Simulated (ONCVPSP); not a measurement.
## Pseudopotential generation for Gd: ONCV, LDA (Perdew-Zunger), fully relativistic.

Input for ONCVPSP 4.0.1:

```
# ATOM AND REFERENCE CONFIGURATION
# atsym  z   nc   nv     iexc    psfile
  Gd 64.00    9    5        3      upf
#
#   n    l    f
    1    0    2.00
    2    0    2.00
    2    1    6.00
    3    0    2.00
    3    1    6.00
    3    2   10.00
    4    0    2.00
    4    1    6.00
    4    2   10.00
    4    3    7.00
    5    0    2.00
    5    1    6.00
    5    2    1.00
    6    0    0.50
#
# PSEUDOPOTENTIAL AND OPTIMIZATION
# lmax
    3
#
#   l,   rc,      ep,       ncon, nbas, qcut
    0    1.80    0.00    4    7    6.00
    1    1.45    0.00    4    7    6.20
    2    3.50    0.00    4    9    3.60
    3    1.35    0.00    4    9   10.30
#
# LOCAL POTENTIAL
# lloc, lpopt,  rc(5),   dvloc0
    3    5    1.35    0.00
#
# VANDERBILT-KLEINMAN-BYLANDER PROJECTORs
# l, nproj, debl
    0    2    2.60
    1    2    1.00
    2    2    0.50
    3    0    3.80
#
# MODEL CORE CHARGE
# icmod, fcfact, rcfact
    3    1.50    1.45
#
# LOG DERIVATIVE ANALYSIS
# epsh1, epsh2, depsh
   -4.00    5.00    0.02
#
# OUTPUT GRID
# rlmax, drl
    6.00    0.01
#
# TEST CONFIGURATIONS
# ncnf
    4
# nvcnf
#   n    l    f
    5
    4    3    7.00
    5    0    2.00
    5    1    6.00
    5    2    1.00
    6    0    2.00
#
    5
    4    3    7.00
    5    0    2.00
    5    1    6.00
    5    2    1.00
    6    0    1.00
#
    5
    4    3    7.00
    5    0    2.00
    5    1    6.00
    5    2    1.00
    6    0    0.00
#
    5
    4    3    6.00
    5    0    2.00
    5    1    6.00
    5    2    2.00
    6    0    2.00
#
```

Command:

```bash
oncvpspr.x < Gd.dat > Gd.out
```

Output (shortened: citation, most of the input echo, consistency checks and plot data are left out):

```
ONCVPSP  (Optimized Norm-Conservinng Vanderbilt PSeudopotential)
relativistic version 4.0.1

#   n    l    f        energy (Ha)
    1    0    2.00    -1.8380150D+03
    2    0    2.00    -3.0367846D+02
    2    1    6.00    -2.6293120D+02    -2.8847413D+02
    3    0    2.00    -6.7590209D+01
    3    1    6.00    -5.5752290D+01    -6.0989602D+01
    3    2   10.00    -4.3175303D+01    -4.4317437D+01
    4    0    2.00    -1.3889621D+01
    4    1    6.00    -1.0148693D+01    -1.1320981D+01
    4    2   10.00    -5.6980336D+00    -5.9099708D+00
    4    3    7.00    -6.8314137D-01    -7.1105833D-01
    5    0    2.00    -2.1985745D+00
    5    1    6.00    -1.3248704D+00    -1.4876541D+00
    5    2    1.00    -4.3412693D-01    -4.4653374D-01
    6    0    0.50    -4.5473434D-01

Reference configufation results
  iterations    26
  all-electron total energy (Ha)   -1.12720760D+04

Begin loop to  construct optimized pseudo wave functions
and semi-local pseudopoentials for all angular momenta

Calculating optimized projector #   1

 for l=   0

    Fraction of norm inside rc  0.862067
    Optimizing pswf for qcut=   5.99 a_B^-1,  ecut=  17.97 Ha
    Residual kinetic energy error=  6.53D-05 Ha

    Energy error per electron        Cutoff
         Ha          eV             Ha
         0.01000     0.27211       11.62
         0.00100     0.02721       14.78
         0.00010     0.00272       17.45
         0.00001     0.00027       36.57

Calculating optimized projector #   2

 for l=   0

    Fraction of norm inside rc  0.058643
    Optimizing pswf for qcut=   5.99 a_B^-1,  ecut=  17.97 Ha
    Residual kinetic energy error=  3.83D-05 Ha

    Energy error per electron        Cutoff
         Ha          eV             Ha
         0.01000     0.27211        9.68
         0.00100     0.02721       13.72
         0.00010     0.00272       16.73
         0.00001     0.00027       25.66

WARNING wellstate: negative energy specified for n= 6 l=  1
WARNING scattering state with energy  0.25000000
WARNING will be used for the first projector

   Wellstate for l =  1  n =  7 kap= -2
     eigenvalue =   0.2500
     asymptotic potential =   0.7500
     half-point radius =  6.4622

Calculating optimized projector #   1

 for l=   1

    Fraction of norm inside rc  0.436314
    Optimizing pswf for qcut=   6.21 a_B^-1,  ecut=  19.28 Ha
    Residual kinetic energy error=  9.74D-04 Ha

    Energy error per electron        Cutoff
         Ha          eV             Ha
         0.01000     0.27211       13.94
         0.00100     0.02721       19.43
         0.00010     0.00272       53.30
         0.00001     0.00027       67.40

Calculating optimized projector #   2

 for l=   1

    Fraction of norm inside rc  0.044222
    Optimizing pswf for qcut=   6.21 a_B^-1,  ecut=  19.28 Ha
    Residual kinetic energy error=  2.98D-04 Ha

    Energy error per electron        Cutoff
         Ha          eV             Ha
         0.01000     0.27211        6.05
         0.00100     0.02721       16.04
         0.00010     0.00272       49.30
         0.00001     0.00027       93.65

   Wellstate for l =  1  n =  7 kap=  1
     eigenvalue =  -0.4877

Calculating optimized projector #   1

 for l=   1

    Fraction of norm inside rc  0.510099
    Optimizing pswf for qcut=   6.21 a_B^-1,  ecut=  19.28 Ha
    Residual kinetic energy error=  1.92D-03 Ha

    Energy error per electron        Cutoff
         Ha          eV             Ha
         0.01000     0.27211       14.96
         0.00100     0.02721       24.85
         0.00010     0.00272       62.61
         0.00001     0.00027       73.87

Calculating optimized projector #   2

 for l=   1

    Fraction of norm inside rc  0.042941
    Optimizing pswf for qcut=   6.21 a_B^-1,  ecut=  19.28 Ha
    Residual kinetic energy error=  4.04D-04 Ha

    Energy error per electron        Cutoff
         Ha          eV             Ha
         0.01000     0.27211        5.95
         0.00100     0.02721       17.03
         0.00010     0.00272       32.35
         0.00001     0.00027       87.91

   Wellstate for l =  2  n =  7 kap= -3
     eigenvalue =   0.0659
     asymptotic potential =   0.5659
     half-point radius = 13.1858

Calculating optimized projector #   1

 for l=   2

    Fraction of norm inside rc  0.851354
    Optimizing pswf for qcut=   3.60 a_B^-1,  ecut=   6.47 Ha
    Residual kinetic energy error=  6.13D-05 Ha

    Energy error per electron        Cutoff
         Ha          eV             Ha
         0.01000     0.27211        4.18
         0.00100     0.02721        5.24
         0.00010     0.00272        6.50
         0.00001     0.00027       19.73

Calculating optimized projector #   2

 for l=   2

    Fraction of norm inside rc  0.089106
    Optimizing pswf for qcut=   3.60 a_B^-1,  ecut=   6.47 Ha
    Residual kinetic energy error=  7.58D-05 Ha

    Energy error per electron        Cutoff
         Ha          eV             Ha
         0.01000     0.27211        3.78
         0.00100     0.02721        5.17
         0.00010     0.00272        6.63
         0.00001     0.00027       12.66

   Wellstate for l =  2  n =  7 kap=  2
     eigenvalue =   0.0535

Calculating optimized projector #   1

 for l=   2

    Fraction of norm inside rc  0.864244
    Optimizing pswf for qcut=   3.60 a_B^-1,  ecut=   6.47 Ha
    Residual kinetic energy error=  7.10D-05 Ha

    Energy error per electron        Cutoff
         Ha          eV             Ha
         0.01000     0.27211        4.26
         0.00100     0.02721        5.30
         0.00010     0.00272        6.71
         0.00001     0.00027       21.39

Calculating optimized projector #   2

 for l=   2

    Fraction of norm inside rc  0.089624
    Optimizing pswf for qcut=   3.60 a_B^-1,  ecut=   6.47 Ha
    Residual kinetic energy error=  8.86D-05 Ha

    Energy error per electron        Cutoff
         Ha          eV             Ha
         0.01000     0.27211        3.85
         0.00100     0.02721        5.23
         0.00010     0.00272        6.79
         0.00001     0.00027       13.48

Calculating optimized projector #   1

 for l=   3

    Fraction of norm inside rc  0.865882
    Optimizing pswf for qcut=  10.30 a_B^-1,  ecut=  53.06 Ha
    Residual kinetic energy error=  3.07D-03 Ha

    Energy error per electron        Cutoff
         Ha          eV             Ha
         0.01000     0.27211       48.87
         0.00100     0.02721       98.49
         0.00010     0.00272      191.65
         0.00001     0.00027      278.33

Calculating optimized projector #   1

 for l=   3

    Fraction of norm inside rc  0.872247
    Optimizing pswf for qcut=  10.30 a_B^-1,  ecut=  53.06 Ha
    Residual kinetic energy error=  3.17D-03 Ha

    Energy error per electron        Cutoff
         Ha          eV             Ha
         0.01000     0.27211       48.97
         0.00100     0.02721      100.85
         0.00010     0.00272      192.03
         0.00001     0.00027      279.72

Construct Vanderbilt / Kleinmman-Bylander projectors

B matrix Hermiticity error, ll=  0  kap= -1
   1   2    1.8184D-04

  Orthonormal projector coefficients  1.9297E+01 -5.2246E+00

B matrix Hermiticity error, ll=  1  kap= -2
   1   2   -1.2239D-04

  Orthonormal projector coefficients  1.7525E+01 -6.0166E+00

B matrix Hermiticity error, ll=  1  kap=  1
   1   2   -1.4375D-04

  Orthonormal projector coefficients  1.7640E+01 -5.3064E+00

B matrix Hermiticity error, ll=  2  kap= -3
   1   2   -1.7678D-05

  Orthonormal projector coefficients  2.5095E+01 -5.0891E-01

B matrix Hermiticity error, ll=  2  kap=  2
   1   2   -1.8355D-05

  Orthonormal projector coefficients  2.8342E+01 -5.1432E-01

 Orthonormal scalar projector coefficients, l =  1
  1.7521E+01 -5.6757E+00 -7.4163E-02  1.2381E-02

 Orthonormal spin-orbit projector coefficients, l =  1
 -1.7765E+00  1.4465E+00 -5.0296E-01  2.8257E-01

 Orthonormal scalar projector coefficients, l =  2
  2.6392E+01 -5.1014E-01  9.1905E-04 -1.3478E-04

 Orthonormal spin-orbit projector coefficients, l =  2
 -1.3219E+00  2.0268E-02  8.3625E-03 -3.3083E-03

 Orthonormal scalar projector coefficients, l =  3

 Orthonormal spin-orbit projector coefficients, l =  3

Model core correction analysis
  based on d2Exc/dn_idn_j

d2excae - all-electron derivatives

   -1.780515D-02   -1.008643D-02   -7.656233D-03   -3.173180D-03
   -1.422661D-03
   -1.008650D-02   -1.864550D-02   -1.642638D-02   -7.808092D-03
   -2.117288D-03
   -7.656311D-03   -1.642617D-02   -1.634648D-02   -1.056721D-02
   -3.769388D-03
   -3.173246D-03   -7.808033D-03   -1.056719D-02   -1.650607D-02
   -1.741841D-02
   -1.422368D-03   -2.117095D-03   -3.768213D-03   -1.739567D-02
   -3.390732D-02

d2excps - pseudofunction derivatives with no core correction

   -4.594069D-02   -2.196225D-02   -1.449558D-02   -4.003029D-03
   -2.956713D-03
   -2.196307D-02   -2.563292D-02   -2.289437D-02   -9.814909D-03
   -2.930968D-03
   -1.449615D-02   -2.289414D-02   -2.303796D-02   -1.412041D-02
   -5.077210D-03
   -4.002808D-03   -9.813684D-03   -1.411850D-02   -2.400245D-02
   -2.295952D-02
   -2.956123D-03   -2.930515D-03   -5.074378D-03   -2.291384D-02
   -4.197735D-02

rms 2nd derivative error    7.927450E-03

rmatch, rhocmatch    0.8466   20.0030

Teter function model core charge with specified parameters

d2excps - pseudofunction derivatives with core correction

   -3.636253D-02   -1.861410D-02   -1.275907D-02   -3.783721D-03
   -2.540113D-03
   -1.861355D-02   -2.352062D-02   -2.150510D-02   -9.570380D-03
   -2.723348D-03
   -1.275832D-02   -2.150493D-02   -2.203876D-02   -1.392620D-02
   -4.954286D-03
   -3.783226D-03   -9.570388D-03   -1.392565D-02   -2.395561D-02
   -2.294058D-02
   -2.539462D-03   -2.722882D-03   -4.951448D-03   -2.289490D-02
   -4.195336D-02

rms 2nd derivative error    5.886111E-03

Pseudoatom total energy -106.549298

Diagnostic tests using Vanderbilt-Kleinman-Bylander pseudopotentials
  relativistic with J = L +/- 1/2 projectors

   l  kap   rcore       rmatch      e in        delta e    norm test   slope test

   0  -1   1.8097568   1.8647049  -2.1985745  -0.0000045   1.0001455   1.0001485
   0  -1   1.8097568   1.8647049  -0.4547343   0.0000038   1.0000413   1.0000412

   1  -2   1.4504238   1.4944619  -1.3248704  -0.0000180   1.0000954   1.0001579
   1   1   1.4504238   1.4944619  -1.4876541   0.0000027   1.0001173   1.0001118
   1  -2   1.4504238   1.4944619   0.2500000  -0.0000019   1.0003483   1.0003483
   1   1   1.4504238   1.4944619   0.2294063  -0.0000033   1.0003518   1.0003518

   2  -3   3.5155726   3.6223130  -0.4341269  -0.0000006   1.0000373   1.0000431
   2   2   3.5155726   3.6223130  -0.4465337  -0.0000003   1.0000413   1.0000403
   2  -3   3.5155726   3.6223130   0.0658731   0.0000017   1.0000807   1.0000807
   2   2   3.5155726   3.6223130   0.0632787   0.0000021   1.0000788   1.0000788

   3  -4   1.3580543   1.3992878  -0.6831414  -0.0118792   1.0059781   0.9966542
   3   3   1.3580543   1.3992878  -0.7110583   0.0160378   0.9920298   1.0042982

Diagnostic tests using Vanderbilt-Kleinman-Bylander pseudopotentials
  relativistic with scalar and spin-orbit non-local projectors

   l  kap   rcore       rmatch      e in        delta e    norm test   slope test

   0  -1   1.8097568   1.8647049  -2.1985745  -0.0000045   1.0001455   1.0001485
   0  -1   1.8097568   1.8647049  -0.4547343   0.0000038   1.0000413   1.0000412

   1  -2   1.4504238   1.4944619  -1.3248704  -0.0022211   0.9998238   0.9896867
   1   1   1.4504238   1.4944619  -1.4876541  -0.0025491   0.9999005   0.9939153
   1  -2   1.4504238   1.4944619   0.2500000  -0.0053565   1.0005741   1.0005741
   1   1   1.4504238   1.4944619   0.2294063  -0.0054429   1.0005511   1.0005511

   2  -3   3.5155726   3.6223130  -0.4341269  -0.0003376   1.0009164   0.9997612
   2   2   3.5155726   3.6223130  -0.4465337  -0.0003546   1.0009697   0.9998327
   2  -3   3.5155726   3.6223130   0.0658731  -0.0006813   0.9997926   0.9997926
   2   2   3.5155726   3.6223130   0.0632787  -0.0006634   0.9997600   0.9997600

   3  -4   1.3580543   1.3992878  -0.6831414  -0.0118792   1.0059781   0.9966542
   3   3   1.3580543   1.3992878  -0.7110583   0.0160378   0.9920298   1.0042982

Ghost test for J = L + 1/2

 Testing for bound ghosts
   n   l    E NL Schr. Eq   E Basis Diag.   E Cutoff

       0                      -13.052085     57.83  WARNING - GHOST(-)
   1   0       -2.198579       -2.191334     57.83
   2   0       -0.454731       -0.400573     57.83

       1                       -2.353555    105.30  WARNING - GHOST(-)
   2   1       -1.324888       -1.321181    105.30

   3   2       -0.434128       -0.431279     35.94

 Testing for highly-localized positive-energy ghosts
       l    <radius>/rc     E Basis Diag.   E Cutoff

       2        0.892790        8.974774     35.94  WARNING - GHOST(+)

Ghost test for J = L - 1/2

 Testing for bound ghosts
   n   l    E NL Schr. Eq   E Basis Diag.   E Cutoff

       0                      -13.052085     57.83  WARNING - GHOST(-)
   1   0       -2.198579       -2.191334     57.83
   2   0       -0.454731       -0.400573     57.83

       1                       -1.717513    105.30  WARNING - GHOST(-)
   2   1       -1.487651       -1.484555    105.30

   3   2       -0.446534       -0.443497     35.94

 Testing for highly-localized positive-energy ghosts
       l    <radius>/rc     E Basis Diag.   E Cutoff

       2        0.902438       10.178397     35.94  WARNING - GHOST(+)

Test configuration 0

   n   l kap    f        eae           eps        diff
   1   0  -1  2.0000-1838.01500970
   2   0  -1  2.0000 -303.67846148
   2   1  -2  4.0000 -262.93119855
   2   1   1  2.0000 -288.47412860
   3   0  -1  2.0000  -67.59020864
   3   1  -2  4.0000  -55.75229042
   3   1   1  2.0000  -60.98960153
   3   2  -3  6.0000  -43.17530261
   3   2   2  4.0000  -44.31743713
   4   0  -1  2.0000  -13.88962121
   4   1  -2  4.0000  -10.14869275
   4   1   1  2.0000  -11.32098129
   4   2  -3  6.0000   -5.69803357
   4   2   2  4.0000   -5.90997084
   4   3  -4  4.0000   -0.68314137   -0.69502053   -1.19E-02
   4   3   3  3.0000   -0.71105833   -0.69502052    1.60E-02
   5   0  -1  2.0000   -2.19857454   -2.19857900   -4.45E-06
   5   1  -2  4.0000   -1.32487039   -1.32488837   -1.80E-05
   5   1   1  2.0000   -1.48765410   -1.48765145    2.65E-06
   5   2  -3  0.6000   -0.43412693   -0.43412754   -6.15E-07
   5   2   2  0.4000   -0.44653374   -0.44653401   -2.70E-07
   6   0  -1  0.5000   -0.45473434   -0.45473056    3.79E-06

    Total energies and differences
      AE_ref= -1.12720760E+04  AE_tst= -1.12720760E+04  dif=  0.00E+00
      PS_ref= -1.06549298E+02  PS_tst= -1.06549298E+02  dif=  4.26E-14
      PSP excitation error= -4.26E-14

Test configuration 1

   n   l kap    f        eae           eps        diff
   1   0  -1  2.0000-1837.64295125
   2   0  -1  2.0000 -303.30854032
   2   1  -2  4.0000 -262.56117783
   2   1   1  2.0000 -288.10397859
   3   0  -1  2.0000  -67.22111596
   3   1  -2  4.0000  -55.38319385
   3   1   1  2.0000  -60.62046178
   3   2  -3  6.0000  -42.80619512
   3   2   2  4.0000  -43.94831592
   4   0  -1  2.0000  -13.52034814
   4   1  -2  4.0000   -9.77934133
   4   1   1  2.0000  -10.95168587
   4   2  -3  6.0000   -5.32866346
   4   2   2  4.0000   -5.54061363
   4   3  -4  4.0000   -0.31418677   -0.32341628   -9.23E-03
   4   3   3  3.0000   -0.34205565   -0.32341627    1.86E-02
   5   0  -1  2.0000   -1.82940759   -1.82816177    1.25E-03
   5   1  -2  4.0000   -0.95747088   -0.95669713    7.74E-04
   5   1   1  2.0000   -1.11944093   -1.11851298    9.28E-04
   5   2  -3  0.6000   -0.09507027   -0.09518511   -1.15E-04
   5   2   2  0.4000   -0.10502280   -0.10515324   -1.30E-04
   6   0  -1  2.0000   -0.15708008   -0.15700446    7.56E-05

    Total energies and differences
      AE_ref= -1.12720760E+04  AE_tst= -1.12725293E+04  dif= -4.53E-01
      PS_ref= -1.06549298E+02  PS_tst= -1.07002433E+02  dif= -4.53E-01
      PSP excitation error= -1.07E-04

Test configuration 2

   n   l kap    f        eae           eps        diff
   1   0  -1  2.0000-1837.88060640
   2   0  -1  2.0000 -303.54493363
   2   1  -2  4.0000 -262.79762812
   2   1   1  2.0000 -288.34050371
   3   0  -1  2.0000  -67.45709459
   3   1  -2  4.0000  -55.61917474
   3   1   1  2.0000  -60.85646473
   3   2  -3  6.0000  -43.04217114
   3   2   2  4.0000  -44.18429850
   4   0  -1  2.0000  -13.75643404
   4   1  -2  4.0000  -10.01546767
   4   1   1  2.0000  -11.18778282
   4   2  -3  6.0000   -5.56479420
   4   2   2  4.0000   -5.77673791
   4   3  -4  4.0000   -0.55011513   -0.56095538   -1.08E-02
   4   3   3  3.0000   -0.57800923   -0.56095538    1.71E-02
   5   0  -1  2.0000   -2.06550809   -2.06503812    4.70E-04
   5   1  -2  4.0000   -1.19275280   -1.19246199    2.91E-04
   5   1   1  2.0000   -1.35511425   -1.35475553    3.59E-04
   5   2  -3  0.6000   -0.31308813   -0.31317752   -8.94E-05
   5   2   2  0.4000   -0.32463630   -0.32473986   -1.04E-04
   6   0  -1  1.0000   -0.35086057   -0.35079322    6.73E-05

    Total energies and differences
      AE_ref= -1.12720760E+04  AE_tst= -1.12722773E+04  dif= -2.01E-01
      PS_ref= -1.06549298E+02  PS_tst= -1.06750566E+02  dif= -2.01E-01
      PSP excitation error= -2.12E-05

Test configuration 3

   n   l kap    f        eae           eps        diff
   1   0  -1  2.0000-1838.15783519
   2   0  -1  2.0000 -303.82021481
   2   1  -2  4.0000 -263.07300436
   2   1   1  2.0000 -288.61600175
   3   0  -1  2.0000  -67.73141595
   3   1  -2  4.0000  -55.89349969
   3   1   1  2.0000  -61.13083838
   3   2  -3  6.0000  -43.31653730
   3   2   2  4.0000  -44.45868138
   4   0  -1  2.0000  -14.03092381
   4   1  -2  4.0000  -10.29004636
   4   1   1  2.0000  -11.46229932
   4   2  -3  6.0000   -5.83941055
   4   2   2  4.0000   -6.05133886
   4   3  -4  4.0000   -0.82423435   -0.83739672   -1.32E-02
   4   3   3  3.0000   -0.85218113   -0.83739672    1.48E-02
   5   0  -1  2.0000   -2.33970973   -2.34029659   -5.87E-04
   5   1  -2  4.0000   -1.46465033   -1.46506075   -4.10E-04
   5   1   1  2.0000   -1.62802950   -1.62847292   -4.43E-04
   5   2  -3  0.6000   -0.56060465   -0.56046574    1.39E-04
   5   2   2  0.4000   -0.57398747   -0.57382412    1.63E-04
   6   0  -1  0.0000   -0.55860185   -0.55860185    0.00E+00

    Total energies and differences
      AE_ref= -1.12720760E+04  AE_tst= -1.12718225E+04  dif=  2.54E-01
      PS_ref= -1.06549298E+02  PS_tst= -1.06295767E+02  dif=  2.54E-01
      PSP excitation error= -2.93E-05

Test configuration 4

   n   l kap    f        eae           eps        diff
   1   0  -1  2.0000-1837.90768936
   2   0  -1  2.0000 -303.59818145
   2   1  -2  4.0000 -262.84761912
   2   1   1  2.0000 -288.38792966
   3   0  -1  2.0000  -67.55085303
   3   1  -2  4.0000  -55.71245255
   3   1   1  2.0000  -60.94816265
   3   2  -3  6.0000  -43.13137034
   3   2   2  4.0000  -44.27276705
   4   0  -1  2.0000  -13.82391683
   4   1  -2  4.0000  -10.07318562
   4   1   1  2.0000  -11.25196487
   4   2  -3  6.0000   -5.61101469
   4   2   2  4.0000   -5.82530796
   4   3  -4  3.4286   -0.55529784   -0.57214357   -1.68E-02
   4   3   3  2.5714   -0.58529738   -0.57214357    1.32E-02
   5   0  -1  2.0000   -1.96167666   -1.98228183   -2.06E-02
   5   1  -2  4.0000   -1.05700729   -1.06704544   -1.00E-02
   5   1   1  2.0000   -1.23055972   -1.24306490   -1.25E-02
   5   2  -3  1.2000   -0.13219772   -0.12844834    3.75E-03
   5   2   2  0.8000   -0.14499505   -0.14060067    4.39E-03
   6   0  -1  2.0000   -0.16801485   -0.16978287   -1.77E-03

    Total energies and differences
      AE_ref= -1.12720760E+04  AE_tst= -1.12722026E+04  dif= -1.27E-01
      PS_ref= -1.06549298E+02  PS_tst= -1.06672762E+02  dif= -1.23E-01
      PSP excitation error= -3.11E-03
```

Note: ghosts flagged at negative energy: s at -355.2 eV, p3/2 at -64.0 eV, p1/2 at -46.7 eV; GHOST(+) flagged for d5/2 at 244.2 eV, d3/2 at 277.0 eV. A true bound ghost makes a file unfit for plane-wave use. The potential misses its own reference levels by up to 0.4 eV.

The run took about 10 s on one core of a shared server CPU.
